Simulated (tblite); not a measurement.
Species: C2H8AsOSi (doublet state).
Bonds: C1–C2, C2–As3, As3–Si4, Si4–O5. Hydrogens: H6, H7 on C1; H8, H9 on C2; H10 on As3; H11, H12 on Si4; H13 on O5.

Computed with GFN2-xTB (tblite), gas phase: L-BFGS steps from a force-field or distance-geometry start until the largest atomic force falls under 0.01 eV/Å.

Geometry at step 17:
```
atom  x, y, z in Å
C1      1.9340    0.7527   -0.3529
C2      1.5795   -0.5943   -0.5602
As3    -0.1636   -1.3070    0.5837
Si4    -1.7366    0.3942    0.4086
O5     -2.8826   -0.1609   -0.6167
H6      2.5600    1.0377    0.4802
H7      1.5343    1.5392   -0.9772
H8      1.2885   -0.8474   -1.5817
H9      2.2773   -1.3308   -0.1574
H10     0.3829   -0.7855    1.8808
H11    -1.3012    1.6311   -0.2411
H12    -2.3300    0.7495    1.7268
H13    -3.1469   -1.0782   -0.6107
```

Question: What forces act on the atoms?

Answer: 
```json
{"atom": "C1", "Fx (eV/Å)": "-0.021", "Fy (eV/Å)": "-0.029", "Fz (eV/Å)": "-0.005"}
{"atom": "C2", "Fx (eV/Å)": "0.009", "Fy (eV/Å)": "-0.076", "Fz (eV/Å)": "-0.011"}
{"atom": "As3", "Fx (eV/Å)": "0.013", "Fy (eV/Å)": "0.003", "Fz (eV/Å)": "0.002"}
{"atom": "Si4", "Fx (eV/Å)": "0.147", "Fy (eV/Å)": "0.054", "Fz (eV/Å)": "0.141"}
{"atom": "O5", "Fx (eV/Å)": "-0.069", "Fy (eV/Å)": "0.051", "Fz (eV/Å)": "0.001"}
{"atom": "H6", "Fx (eV/Å)": "-0.165", "Fy (eV/Å)": "-0.014", "Fz (eV/Å)": "-0.110"}
{"atom": "H7", "Fx (eV/Å)": "0.050", "Fy (eV/Å)": "-0.149", "Fz (eV/Å)": "0.167"}
{"atom": "H8", "Fx (eV/Å)": "-0.067", "Fy (eV/Å)": "0.058", "Fz (eV/Å)": "0.115"}
{"atom": "H9", "Fx (eV/Å)": "0.089", "Fy (eV/Å)": "0.126", "Fz (eV/Å)": "-0.061"}
{"atom": "H10", "Fx (eV/Å)": "0.055", "Fy (eV/Å)": "0.039", "Fz (eV/Å)": "0.019"}
{"atom": "H11", "Fx (eV/Å)": "-0.074", "Fy (eV/Å)": "-0.027", "Fz (eV/Å)": "-0.016"}
{"atom": "H12", "Fx (eV/Å)": "0.043", "Fy (eV/Å)": "-0.109", "Fz (eV/Å)": "-0.264"}
{"atom": "H13", "Fx (eV/Å)": "-0.011", "Fy (eV/Å)": "0.073", "Fz (eV/Å)": "0.022"}
```

The largest, 0.29 eV/Å, acts on H12; the rms over all components is 0.088 eV/Å. The forces sum to zero within rounding, as they must for an isolated molecule in no field.

Question: Give the force on H12 in Eh/bohr and in nN.

Answer: 0.289 eV/Å ÷ 51.422 = 0.00562 Eh/bohr, and 0.289 eV/Å × 1.602 = 0.46 nN.

Question: How far is this geometry from the end of the optimisation?

Answer: 0.062 eV above it, and 0.270 Å rms away after alignment. The bonds farthest from their final lengths, with half the difference of the two atoms' forces along the bond (positive lengthens):

| bond | now (Å) | final (Å) | force along bond (eV/Å) |
| --- | --- | --- | --- |
| C2–As3 | 2.203 | 2.150 | -0.01 |
| Si4–H12 | 1.489 | 1.473 | -0.18 |
| C1–C2 | 1.408 | 1.416 | +0.02 |
| C1–H7 | 1.081 | 1.074 | -0.11 |
| C1–H6 | 1.080 | 1.075 | -0.08 |
| As3–H10 | 1.501 | 1.505 | +0.02 |

The angle farthest from its final value is As3–C2–H9, 95.5° against 102.7°.

Of the 2 listed bonds off by 0.010 Å or more, this force points towards the final length in 2.

The cost below is that of the whole relaxation. Time: 0.84 s. Hardware: one thread, Arm Neoverse N1 (aarch64), shared host with 48 logical CPUs at a one-minute load of 30.
